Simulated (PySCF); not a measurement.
PySCF input (PW6B95/def2-TZVPD):

```python
from pyscf import gto, scf, dft

mol = gto.M(
    atom='''
    O     1.42178023   -0.15785977   -0.27437465
    S     0.12557724   -0.00871813    0.29948988
    F    -0.61887949    1.23295668   -0.16291058
    F    -0.86817359   -1.07713799   -0.12562729
    ''',
    basis='def2-tzvpd',
    charge=1,
    spin=1,
    verbose=4,
)

mf = dft.UKS(mol, xc='pw6b95').density_fit(auxbasis='def2-universal-jkfit')
mf.grids.level = 3
mf.conv_tol = 1e-9
mf.max_cycle = 100
mf.max_memory = 1500
mf.kernel()
if not mf.converged:
    mf = mf.newton()
    mf.kernel(mf.make_rdm1())
for _ in range(2):
    mo, _, stable, _ = mf.stability(return_status=True)
    if stable:
        break
    mf.kernel(mf.make_rdm1(mo, mf.mo_occ))
mf.analyze()
```

End of the output:

```
Extra cycle  E= -673.399169311267  delta_E= 2.58e-10  |g|= 3.74e-05  |ddm|= 3.22e-05
converged SCF energy = -673.399169311267  <S^2> = 0.75821499  2S+1 = 2.0081982
uhf_internal: lowest eigs of H = [0.15828996 0.2079684  0.36795179]
<class 'pyscf.df.df_jk.DFUKS'> wavefunction is stable in the internal stability analysis
**** SCF Summaries ****
Total Energy =                        -673.399169311266974
Nuclear Repulsion Energy =             197.069355112150816
One-electron Energy =                -1309.343136686613207
Two-electron Energy =                  438.874612263195445
Two-electron Coulomb Energy =          494.445759617604153
DFT Exchange-Correlation Energy =      -55.571147354408723
HOMO-LUMO gap [eV] =                     4.357641657013395
**** MO energy ****
                             alpha | beta                alpha | beta
MO #1   energy= -89.8187993993494  | -89.8159390960151  occ= 1 | 1
MO #2   energy= -25.2644200563433  | -25.2603353914326  occ= 1 | 1
MO #3   energy= -25.2644036614927  | -25.2603176599889  occ= 1 | 1
MO #4   energy= -19.7084399549643  | -19.6956333129236  occ= 1 | 1
MO #5   energy= -8.59288042750691  | -8.58949453394037  occ= 1 | 1
MO #6   energy= -6.52883026248199  | -6.5270850969327   occ= 1 | 1
MO #7   energy= -6.52732439667235  | -6.52547056420708  occ= 1 | 1
MO #8   energy= -6.52665460616505  | -6.51947639829098  occ= 1 | 1
MO #9   energy= -1.68525015956011  | -1.67463742861081  occ= 1 | 1
MO #10  energy= -1.62481581833773  | -1.61411437935086  occ= 1 | 1
MO #11  energy= -1.47738504983181  | -1.44913598232352  occ= 1 | 1
MO #12  energy= -1.08075188340653  | -1.05609657140015  occ= 1 | 1
MO #13  energy= -0.952650270968057 | -0.937812737819515 occ= 1 | 1
MO #14  energy= -0.916472991986063 | -0.893675788237352 occ= 1 | 1
MO #15  energy= -0.893640840168535 | -0.880302700970372 occ= 1 | 1
MO #16  energy= -0.839901412358475 | -0.818973147578281 occ= 1 | 1
MO #17  energy= -0.830769592552499 | -0.814547392052319 occ= 1 | 1
MO #18  energy= -0.806364543216968 | -0.802772486713918 occ= 1 | 1
MO #19  energy= -0.767245629177496 | -0.731748234866731 occ= 1 | 1
MO #20  energy= -0.735040364354335 | -0.723125236393427 occ= 1 | 1
MO #21  energy= -0.683635384196026 | -0.523495005686435 occ= 1 | 0
MO #22  energy= -0.304985153816347 | -0.285515014031444 occ= 0 | 0
MO #23  energy= -0.276858169912844 | -0.263893708380094 occ= 0 | 0
MO #24  energy= -0.247567195036644 | -0.225217739377981 occ= 0 | 0
MO #25  energy= -0.159604708369416 | -0.153609902862815 occ= 0 | 0
MO #26  energy= -0.119345407843217 | -0.116023279247454 occ= 0 | 0
MO #27  energy= -0.10917799564013  | -0.107792604428686 occ= 0 | 0
MO #28  energy= -0.100045149705413 | -0.0963828037208754 occ= 0 | 0
MO #29  energy= -0.0689507545144779 | -0.0638918331583299 occ= 0 | 0
MO #30  energy= -0.0576456456899505 | -0.0557043182706652 occ= 0 | 0
MO #31  energy= -0.0508094948776838 | -0.0475770555992044 occ= 0 | 0
MO #32  energy= -0.0474471844976509 | -0.0460011547073197 occ= 0 | 0
MO #33  energy= -0.0470012803960964 | -0.0455917578722894 occ= 0 | 0
MO #34  energy= -0.00595693906663397 | -0.00364466451338041 occ= 0 | 0
MO #35  energy= 0.00421077004561121 | 0.00684542130983457 occ= 0 | 0
MO #36  energy= 0.0233400697075072 | 0.0251137522620086 occ= 0 | 0
MO #37  energy= 0.0265698484344593 | 0.0290330044515774 occ= 0 | 0
MO #38  energy= 0.0283191817139543 | 0.0304517681220817 occ= 0 | 0
MO #39  energy= 0.0312588151485111 | 0.0331948919121252 occ= 0 | 0
MO #40  energy= 0.0422528217003156 | 0.0449452404980717 occ= 0 | 0
MO #41  energy= 0.0694455116210569 | 0.0748461444707401 occ= 0 | 0
MO #42  energy= 0.0733754771499927 | 0.0758232756242154 occ= 0 | 0
MO #43  energy= 0.0865963727351649 | 0.0955150718686836 occ= 0 | 0
MO #44  energy= 0.0964936393767798 | 0.0995683050315651 occ= 0 | 0
MO #45  energy= 0.103369651293279  | 0.106337085367326  occ= 0 | 0
MO #46  energy= 0.153124182844707  | 0.158923470111108  occ= 0 | 0
MO #47  energy= 0.192046248514423  | 0.195052211545225  occ= 0 | 0
MO #48  energy= 0.19218831675996   | 0.19509844556131   occ= 0 | 0
MO #49  energy= 0.203468991568267  | 0.20450389844066   occ= 0 | 0
MO #50  energy= 0.211892928714     | 0.227354661590279  occ= 0 | 0
MO #51  energy= 0.225780636877961  | 0.228154719126346  occ= 0 | 0
MO #52  energy= 0.256755039656936  | 0.258642268238083  occ= 0 | 0
MO #53  energy= 0.285627254730604  | 0.288960661499736  occ= 0 | 0
MO #54  energy= 0.303245986173811  | 0.305313209875558  occ= 0 | 0
MO #55  energy= 0.32580657122013   | 0.331954141178034  occ= 0 | 0
MO #56  energy= 0.34943673277706   | 0.350847490480322  occ= 0 | 0
MO #57  energy= 0.362492650402907  | 0.366744857246845  occ= 0 | 0
MO #58  energy= 0.375626570490319  | 0.37810768781155   occ= 0 | 0
MO #59  energy= 0.37690575549751   | 0.390451238379606  occ= 0 | 0
MO #60  energy= 0.422344349728804  | 0.423063956923328  occ= 0 | 0
MO #61  energy= 0.434014967253297  | 0.434804917158346  occ= 0 | 0
MO #62  energy= 0.446257421333549  | 0.448268026905442  occ= 0 | 0
MO #63  energy= 0.459954629712269  | 0.465387710911677  occ= 0 | 0
MO #64  energy= 0.465996290531967  | 0.468241843037451  occ= 0 | 0
MO #65  energy= 0.468691394311236  | 0.474638028800284  occ= 0 | 0
MO #66  energy= 0.509099970348231  | 0.51216972552036   occ= 0 | 0
MO #67  energy= 0.543993039021683  | 0.553197023913124  occ= 0 | 0
MO #68  energy= 0.562898868875804  | 0.564592127946917  occ= 0 | 0
MO #69  energy= 0.633943185949394  | 0.643940794627471  occ= 0 | 0
MO #70  energy= 0.643387349751657  | 0.649504222200887  occ= 0 | 0
MO #71  energy= 0.679820882000215  | 0.683613916342685  occ= 0 | 0
MO #72  energy= 0.692877219848949  | 0.697765084384541  occ= 0 | 0
MO #73  energy= 0.71074161435841   | 0.714232666843844  occ= 0 | 0
MO #74  energy= 0.742552233104067  | 0.745443773458601  occ= 0 | 0
MO #75  energy= 0.747746399680829  | 0.7543459717884    occ= 0 | 0
MO #76  energy= 0.759627713552633  | 0.762488042351571  occ= 0 | 0
MO #77  energy= 0.8152460086637    | 0.816424473936331  occ= 0 | 0
MO #78  energy= 0.85505800255766   | 0.857356501680691  occ= 0 | 0
MO #79  energy= 0.868109540395634  | 0.872945292465191  occ= 0 | 0
MO #80  energy= 0.930761981330825  | 0.93602670432579   occ= 0 | 0
MO #81  energy= 0.981368241804572  | 0.984184842310999  occ= 0 | 0
MO #82  energy= 1.1643508203812    | 1.17862597384706   occ= 0 | 0
MO #83  energy= 1.2032351647445    | 1.21003380876625   occ= 0 | 0
MO #84  energy= 1.28017704729795   | 1.28885553796468   occ= 0 | 0
MO #85  energy= 1.30169237554269   | 1.31235496910825   occ= 0 | 0
MO #86  energy= 1.30563282315347   | 1.32288557524611   occ= 0 | 0
MO #87  energy= 1.36645357161079   | 1.37410574224715   occ= 0 | 0
MO #88  energy= 1.42292202176418   | 1.43846360942613   occ= 0 | 0
MO #89  energy= 1.4566518697377    | 1.46374872483133   occ= 0 | 0
MO #90  energy= 1.49011644952434   | 1.50109184733651   occ= 0 | 0
MO #91  energy= 1.50808159416942   | 1.51778301907536   occ= 0 | 0
MO #92  energy= 1.57282275178854   | 1.5803066933447    occ= 0 | 0
MO #93  energy= 1.59066601684256   | 1.60342232354807   occ= 0 | 0
MO #94  energy= 1.67772986666781   | 1.69330652388418   occ= 0 | 0
MO #95  energy= 1.68227109518296   | 1.69405523105347   occ= 0 | 0
MO #96  energy= 1.8707162352064    | 1.87347028262336   occ= 0 | 0
MO #97  energy= 1.89445578354342   | 1.90236281040119   occ= 0 | 0
MO #98  energy= 1.93838806498948   | 1.95222121804318   occ= 0 | 0
MO #99  energy= 1.95358906091052   | 1.95671997229087   occ= 0 | 0
MO #100 energy= 1.99297434201826   | 1.99924908208627   occ= 0 | 0
MO #101 energy= 2.12896919942883   | 2.13847436659489   occ= 0 | 0
MO #102 energy= 2.14269725697767   | 2.14691809614563   occ= 0 | 0
MO #103 energy= 2.14366500657046   | 2.15546606101128   occ= 0 | 0
MO #104 energy= 2.24595610229645   | 2.25326283072298   occ= 0 | 0
[...]
```
